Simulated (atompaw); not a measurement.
## How hard is this Ga (Z = 31) PAW (atompaw) potential?

| Property | Result |
| --- | --- |
| Element | Ga |
| Generator | atompaw 4.2.0.5 |
| Type | PAW |
| Functional | PBE |
| Relativity | scalar-relativistic |
| Frozen core | [Ar] 3d10 |
| Valence charge | 3 |
| Reference configuration | 4s1 4p2 |
| Partial waves | 4s (bound): rc 1.95 bohr; 4s channel at -0.2 Ry: rc 2.45 bohr; 4p (bound): rc 2.45 bohr; 4p channel at 0.1 Ry: rc 2.45 bohr; 4d channel at 0.2 Ry: rc 2.45 bohr; 4d channel at 1.4 Ry: rc 2.00 bohr |
| Local potential | troulliermartins scheme with l = 3 at -0.5 Ry, radius 1.95 bohr |
| Core correction | smooth core density matched at 2.15 bohr |
| Augmentation charge | sinc compensation charge, radius 1.80 bohr; PAW radius 2.45 bohr; waves and projectors: custom polynom vanderbiltortho |

The pseudo-atom Hamiltonian at the reference potential is diagonalised in spherical Bessel functions j_l(qr) that vanish at 20 bohr, with q² up to the cutoff. All-electron valence levels (Ry): 4s -0.7382, 4p -0.2461.

Task: How do the lowest levels (Ry) of each channel move with the cutoff, and are there ghosts?

Result:

```tsv
cutoff (Ry)	s #1	s #2	p #1	d #1	d #2	f #1	f #2	Σ f·Δε (mRy)
8	-0.7340	-0.0373	-0.2461	0.0454	0.1274	0.1027	0.2229	4.3
10	-0.7357	-0.0373	-0.2461	-0.0746	0.0455	0.1027	0.2229	2.5
12	-0.7372	-0.0373	-0.2461	-0.2464	0.0455	0.1027	0.2229	1.0
15	-0.7379	-0.0373	-0.2461	-0.3268	0.0455	0.1027	0.2229	0.3
18	-0.7381	-0.0373	-0.2461	-0.3768	0.0455	0.1027	0.2229	0.1
21	-0.7381	-0.0373	-0.2461	-0.3899	0.0455	0.1027	0.2229	0.1
400	-0.7382	-0.0373	-0.2461	-0.3986	0.0455	0.1027	0.2229	0.0
```

Result: ghost state, extra bound levels that the all-electron valence spectrum of the same l lacks: d at -5.4 eV (a true bound ghost makes a file unfit for plane-wave use); 10 mRy is reached at 6 Ry and 1 mRy at 15 Ry.

Timing: the atompaw run behind this took 7.3 s on one thread (processor not recorded).
